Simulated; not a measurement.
Reactions of C3H7NO (`CC(N)C=O`).

Calculated with an electronic-structure code (gas phase, PBE0-D4/def2-TZVP geometries, no zero-point term in ΔE). CBS: MP2 limit from def2 TZ/QZ plus the TZ coupled-cluster correction, frozen cores. This one scheme is used for every species. DFT in def2-TZVPP. For As outer-core shells are correlated without core-valence functions, which leaves a few kJ/mol of doubt a bond. Scalar relativity is left out up to krypton. One conformer a species, not always the lowest.

```csv
reaction,CCSD(T)/CBS(def2) (eV)
`CC(N)C=O` + H₂S → `CC(N)S` + `C=O`,?
`CC(N)C=O` + `[AsH3]` → `NC([AsH2])C=O` + CH₄,-0.15
`CC(N)C=O` → `NCC1CO1`,1.03
`CC(N)C=O` → `C/C=C(\N)O`,0.04
`CC(N)C=O` + H₂S → `NC(S)C=O` + CH₄,?
`CC(N)C=O` → `CN(C)C=O`,-0.34
`CC(N)C=O` → `C=C(O)NC`,0.25
`CC(N)C=O` + CH₃NH₂ → `CNC(C)N` + `C=O`,0.38
`CC(N)C=O` + `CCS` → `CCSC=O` + `CCN`,?
`CC(N)C=O` + CH₃OH → `COC=O` + `CCN`,-0.51
```

(1) Fill in the missing values. (An estimate is asked.)

Largest T1 diagnostic: 0.015, for `C=O`.

Answers

(1) Computed: `CC(N)C=O` + H₂S → `CC(N)S` + `C=O`: +0.47 eV; `CC(N)C=O` + H₂S → `NC(S)C=O` + CH₄: +0.06 eV; `CC(N)C=O` + `CCS` → `CCSC=O` + `CCN`: -0.25 eV.

Wall-clock times of runs on species here (3 to 15 atoms): PBE0-D4/def2-TZVPP single point (19 runs), 0.25 to 4.1 s each; PBE0-D4/def2-TZVP vibrational analysis (16 runs), 1.7 s to 4.3 min each. They ran on 2 to 4 threads of various AMD EPYC, Arm Neoverse and Intel Xeon processors (where recorded). Some hosts were shared, and the program was a development build.
